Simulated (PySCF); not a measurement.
# A series of derivatives of C#C[Si]1(C)CCC1

Parent skeleton `[CH:1]#[C:2][Si:3]1([CH3:4])[CH2:5][CH2:6][CH2:7]1`; one hydrogen on atom 6 is replaced by X. Hydrogens on one atom are averaged.

Method: GFN2-xTB geometry, PBE0/pcSseg-1 with gauge-including orbitals, in PySCF 2.14 (non-relativistic Hamiltonian, averaged over atoms made equivalent by symmetry, fast rotation or ring inversion, in vacuum, a single conformation).

δ = σ(ref) − σ, references computed at the same level: ¹³C (186.93 ppm), ²⁹Si (349.16 ppm), ¹H (31.72 ppm) against TMS.

Parent (X = H): C1 104.6, C2 92.1, Si3 -8.4, C4 2.2, C5/C7 19.3, C6 19.1, H(C1) 2.11, H(C4) 0.40, H(C5)/H(C7) 1.55 ppm. Effects are Δδ = δ(X) − δ(H), positive for deshielding.

Known members:
```csv
X,C1,C2,Si3,C4,C5/C7,C6,H(C1),H(C4),H(C5)/H(C7)
NH2,-1.0,+0.4,-20.9,-0.5,+9.3,+27.8,-0.09,+0.05,-0.01
CN,+2.3,-2.4,-5.8,-1.1,+6.2,-2.0,+0.16,+0.07,+0.44
COOH,+0.4,-0.6,-7.2,-1.0,+4.6,+14.2,+0.02,+0.10,+0.28
CH2CN,-0.1,-0.7,-15.5,-1.9,+4.5,+9.5,-0.02,+0.16,+0.15
NHSiH3,-0.7,-0.5,-26.5,-0.8,+15.6,+30.2,-0.11,+0.00,+0.16
```

Four more derivatives gave (Δδ, ppm):
```csv
compound,C1,C2,Si3,C4,C5/C7,C6,H(C1),H(C4),H(C5)/H(C7)
1,+0.4,-1.2,-16.3,-2.7,+12.4,+21.1,+0.03,+0.05,+0.40
2,+0.1,-1.4,-27.4,-2.5,+10.8,+69.1,+0.00,+0.01,+0.51
3,+2.0,-1.0,-8.2,-1.0,+1.7,+15.7,+0.07,+0.02,+0.10
4,-0.8,+0.5,-17.7,-1.0,+10.4,+45.4,-0.06,+0.09,+0.26
```

Their substituents are CH2OH, F, N=CH2, SSiH3. Which is which?

## Answers

1: X = SSiH3 (C#C[Si@]1(C)C[C@H](S[SiH3])C1); 2: X = F (C#C[Si@]1(C)C[C@H](F)C1); 3: X = CH2OH (C#C[Si@]1(C)C[C@H](CO)C1); 4: X = N=CH2 (C#C[Si@]1(C)C[C@@H](N=C)C1).

Time and hardware: 10 timed runs behind this (PBE0/pcSseg-1 NMR shielding; inputs of 17 to 22 atoms) took 74 s to 3.5 min of wall time each (median 2.2 min), on one thread of Intel Xeon at 2.5 GHz. The hosts were shared with other jobs.
